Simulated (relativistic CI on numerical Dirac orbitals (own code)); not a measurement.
**Pa⁶⁴⁺: q coefficients and field-shift factors**

Calculated at this level of theory: Dirac-Coulomb-Breit CI, KLI orbitals optimised for each configuration, derivatives by finite differences, unscaled Slater integrals, QED left out (own radial code, finite nucleus).

Configuration list (outside the closed core [Ne]): 3s²3p⁶3d⁹, 3s²3p⁵3d¹⁰, 3s3p⁶3d¹⁰, 3s²3p⁶3d⁸4s, 3s²3p⁶3d⁸4p, 3s²3p⁴3d¹⁰4s, 3s²3p⁶3d⁸4d, 3s²3p⁵3d⁹4s. Levels of other configurations are missing.

With x = (α/α₀)² − 1 an excitation energy changes as ω = ω₀ + qx; K = 2q/ω₀ is the relative enhancement. Terms are leading LS components, so labels can repeat. The field-shift factor is F = δν/δ⟨r²⟩ for the transition from the lowest level.

Lowest level 3s²3p⁶3d⁹ ²D5/2.

| Level | ω₀ (cm⁻¹) | q (cm⁻¹) | F (GHz/fm²) |
| --- | --- | --- | --- |
| 3s²3p⁶3d⁹ ²D3/2 | 1449324 | 1.489e+06 | 101 |
| 3s²3p⁵3d¹⁰ ²P°3/2 | 5579768 | 1.791e+06 | 217 |
| 3s²3p⁵3d¹⁰ ²P°1/2 | 12675110 | 1.168e+07 | -4010 |
| 3s3p⁶3d¹⁰ ²S1/2 | 15475287 | 1.25e+07 | -38900 |
| 3s²3p⁶3d⁸4s ⁴F9/2 | 21590982 | -4.928e+06 | 14600 |
| 3s²3p⁶3d⁸4s ²F7/2 | 21624879 | -4.919e+06 | 14500 |
| 3s²3p⁶3d⁸4s ²D5/2 | 21697443 | -4.917e+06 | 14600 |
| 3s²3p⁶3d⁸4s ²D3/2 | 21715043 | -4.91e+06 | 14600 |
| 3s²3p⁶3d⁸4s ²S1/2 | 21924932 | -4.888e+06 | 14600 |
| 3s²3p⁶3d⁸4p ⁴D°7/2 | 22740230 | -4.606e+06 | 2190 |
| 3s²3p⁶3d⁸4p ²G°9/2 | 22757162 | -4.61e+06 | 2170 |
| 3s²3p⁶3d⁸4p ²P°3/2 | 22846714 | -4.598e+06 | 2190 |
| 3s²3p⁶3d⁸4p ²F°5/2 | 22855845 | -4.6e+06 | 2180 |
| 3s²3p⁶3d⁸4s ⁴F7/2 | 23034278 | -3.424e+06 | 14700 |
| 3s²3p⁶3d⁸4s ⁴F5/2 | 23044472 | -3.418e+06 | 14700 |
| 3s²3p⁶3d⁸4p ²P°1/2 | 23082578 | -4.573e+06 | 2190 |
| 3s²3p⁶3d⁸4s ⁴P5/2 | 23138448 | -3.417e+06 | 14700 |
| 3s²3p⁶3d⁸4s ⁴P3/2 | 23148076 | -3.412e+06 | 14700 |
| 3s²3p⁶3d⁸4s ²G9/2 | 23185064 | -3.438e+06 | 14700 |
| 3s²3p⁶3d⁸4s ²G7/2 | 23194651 | -3.431e+06 | 14700 |
| 3s²3p⁶3d⁸4s ⁴P3/2 | 23197624 | -3.402e+06 | 14700 |
| 3s²3p⁶3d⁸4s ²P1/2 | 23219768 | -3.396e+06 | 14700 |
| 3s²3p⁶3d⁸4p ⁴G°7/2 | 24184437 | -3.109e+06 | 2270 |

At this charge energies of transitions that change n are usually good to better than 1 %, and those within a shell (Δn = 0) to a few per cent.

Problem. Which transition from the lowest level has the largest |K|?

Solution. 3s²3p⁶3d⁹ ²D3/2 at 1449324 cm⁻¹, K = 2.05.
